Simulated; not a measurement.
One start relaxed at several levels (unnamed code in cc-pVDZ; no orbitals frozen; HF unrestricted, B3LYP (VWN5) unrestricted, MP2 restricted, CCSD(T) restricted, FCI restricted): BeH2, multiplicity 1.

```xyz
3

Be    -0.0123     0.0156     0.0292
H      0.5171    -0.7031     0.9073
H     -0.5048     0.6875    -0.9366
```
Charge 0, spin multiplicity 1.

FCI started from a stationary point reached with CCSD(T)/cc-pVDZ. Bonds are judged by distance (1.2 times the sum of covalent radii, 1.32 for bridging hydrogen, 1.5 where pieces are held stiffly; atoms across a flat four-ring of two O, N, S or halogen bridges, and doubly bridged s-block atoms, are not joined).

```csv
level,first stationary point,lowering from it (kcal/mol),final structure,point group,Be–H bonds (Å),lowest mode (cm⁻¹),"rough cost (core-s, shared machine)"
HF,minimum,0.0,"same bonds, linear",D∞h,1.339,754,5
B3LYP (VWN5),minimum,0.0,"same bonds, linear",D∞h,1.334,747,9
MP2,minimum,0.0,"same bonds, linear",D∞h,1.337,738,6
CCSD(T),minimum,0.0,"same bonds, linear",D∞h,1.339,723,10
FCI,minimum,0.0,"same bonds, linear",D∞h,1.339,723,100 (from a pre-relaxed start)
```

No other multiplicity that converged ends lower.
HF, B3LYP (VWN5): At the end point <S²> = 0.00.
FCI: Full CI is exact only within this basis, and gives the lowest state of the symmetry of its starting determinant.
